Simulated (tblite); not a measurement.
C₆H₁₂N₃ (charge +1).
Geometry (GFN2-xTB, Å), atoms numbered from 1 in this order:
```xyz
21
C6H12N3 angstrom
C     -2.431   -1.065    0.165
C     -1.673   -0.238   -0.869
N     -0.307   -0.029   -0.455
N      0.626   -0.857   -0.829
N      1.731   -0.458   -0.283
C      2.960   -1.162   -0.498
C      1.531    0.648    0.462
C      0.185    0.940    0.357
C     -0.616    2.032    0.939
H     -1.961   -2.035    0.296
H     -3.448   -1.222   -0.182
H     -2.473   -0.559    1.126
H     -1.641   -0.770   -1.821
H     -2.147    0.735   -1.009
H      3.331   -1.571    0.442
H      2.770   -1.974   -1.198
H      3.712   -0.490   -0.911
H      2.311    1.146    0.999
H     -1.362    1.641    1.629
H      0.030    2.718    1.480
H     -1.138    2.586    0.159
```

Calculated harmonic vibrations of the isolated species, GFN2-xTB (tblite), most abundant isotopes, no scaling. This tight-binding method is rough: wavenumbers can miss measured ones by several per cent, in bad cases by 10 to 20. One conformer, not necessarily the lowest.

Harmonic wavenumbers (cm⁻¹): 48.5, 82.1, 105.0, 136.4, 184.1, 188.9, 256.6, 278.1, 300.8, 415.4, 445.4, 617.5, 632.3, 646.9, 681.3, 805.0, 809.6, 842.3, 996.1, 1008.7, 1023.4, 1040.4, 1074.9, 1086.8, 1090.1, 1095.8, 1124.0, 1184.1, 1217.3, 1300.6, 1348.4, 1390.1, 1392.8, 1396.9, 1407.9, 1417.3, 1420.6, 1422.8, 1433.6, 1442.3, 1445.6, 1452.6, 1476.1, 1480.9, 1566.8, 2996.8, 3010.5, 3014.5, 3016.9, 3026.5, 3029.8, 3057.5, 3060.7, 3061.3, 3073.6, 3077.4, 3200.5.

A = 2685, B = 1310, C = 958.0 MHz; mass 126.103 u (most abundant isotopes); point group C1, symmetry number 1.

Task: What is the zero-point energy?

Result: ½Σν̃ = 39420 cm⁻¹ = 112.71 kcal/mol.

Task: Entropy at 298.15 K, 1 bar (ideal gas, RRHO, classical rotation)?

Result: Translation 40.44, rotation 28.95, vibration 28.94: S = 98.3 cal/(mol K).

Task: And Cp and H(298.15 K) − H(0)?

Result: Cp = 37.89 cal/(mol K), of which vibrations give 29.94 (their classical limit is 57 R = 113.3); H(298.15 K) − H(0) = 6.92 kcal/mol without the zero-point energy, 4.55 from vibrations.

Task: Blend soft modes into free rotors: weight 1/[1 + (100 cm⁻¹/ν̃)⁴] for the oscillator and the rest for a rotor with moment μB/(μ + B), μ = h/(8π²ν), B = 10⁻⁴⁴ kg m². What vibrational entropy results?

Result: 26.85 cal/(mol K) in place of 28.94, which changes −T·S at 298.15 K by +0.62 kcal/mol.

Task: Which modes carry the vibrational entropy at 298.15 K?

Result: 48.5 cm⁻¹: 4.88; 82.1 cm⁻¹: 3.84; 105.0 cm⁻¹: 3.36; 136.4 cm⁻¹: 2.85; 184.1 cm⁻¹: 2.29; 188.9 cm⁻¹: 2.24 cal/(mol K); the other 51 give 9.48 together.

Hindered rotation and anharmonicity are outside this model. Other conformers, if any are populated, would add a mixing term that is left out. The structure is chiral; the term R ln 2 for an equal mix with its mirror image is left out.
